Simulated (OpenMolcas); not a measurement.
A calculation on At5+.

```yaml
Program: OpenMolcas
Method: CASSCF
Basis: ANO-RCC-VQZP [9s8p6d4f3g]
Scalar_Hamiltonian: DKH2, point nucleus
Active_space: 2 electrons in 8 orbitals (6s 6p 7s 7p)
State_averaging: 2S+1 = 3 even, 3 roots; 2S+1 = 1 even, 7 roots; 2S+1 = 3 odd, 3 roots; 2S+1 = 1 odd, 3 roots
Spin-orbit_coupling: state interaction with AMFI integrals over the reference wave functions, term energies averaged over their components
```

(1) Which level of the active space comes out lowest?

(2) How high does 6s 6p 3P* 1 lie?

(3) How high does 6s 6p 1P* 1 lie?

(4) How high does 6s 6p 3P* 2 lie?

Answers

(1) 6s2 1S0, with 100 % of that term.

(2) 98245 cm-1 above the lowest level.

(3) 158958 cm-1 above the lowest level.

(4) 124552 cm-1 above the lowest level.

Active for correlation alone: 7p 7s; no level in the range computed is led by a configuration that fills them, so any true level of that kind is missing. Spin-orbit splittings of 6p shells tend to come out small when the coupling is added on scalar orbitals. Only configurations of the active space appear.

* marks odd parity.

Time and hardware: the OpenMolcas run behind this took 35 s of wall time on one thread (processor not recorded).
